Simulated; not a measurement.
Bk62+, 35 electrons, occupied as [Ar] 3d10 4s2 4p5. Calculated with a radial shooting solver on a logarithmic mesh with Libxc functionals: scalar-relativistic Kohn-Sham, SCAN, spin-polarised, spherical densities, finite nucleus; open shells are filled with parallel spins first (spin-orbit coupling, left out, can overturn this in heavy ions); meta-GGA in the generalised Kohn-Sham scheme; Fermi nuclear charge, rms radius 5.82 fm (estimated from 0.836 A^(1/3) + 0.57 fm).

Unscreened Slater integrals over Kohn-Sham orbitals (hartree). They are taken over the spin-up orbitals.

| integral | value |
|---|---|
| F0(4p,4p) | 3.1808 |
| F2(4p,4p) | 1.6440 |
| F0(4p,4s) | 3.2559 |
| G1(4p,4s) | 2.1669 |
| F0(4p,3d) | 4.0138 |
| F2(4p,3d) | 1.1900 |
| G1(4p,3d) | 0.38320 |
| G3(4p,3d) | 0.39171 |
| F0(4s,4s) | 3.3410 |
| F0(4s,3d) | 4.1576 |
| G2(4s,3d) | 0.41810 |
| F0(3d,3d) | 7.1649 |
| F2(3d,3d) | 3.6785 |
| F4(3d,3d) | 2.3736 |

Derived for the open shells (J is the average intra-shell exchange parameter used in DFT+U). 4p: J = F2/5 = 0.3288 hartree.

The calculation behind this needed 0.23 s of wall time on one thread (processor not recorded).
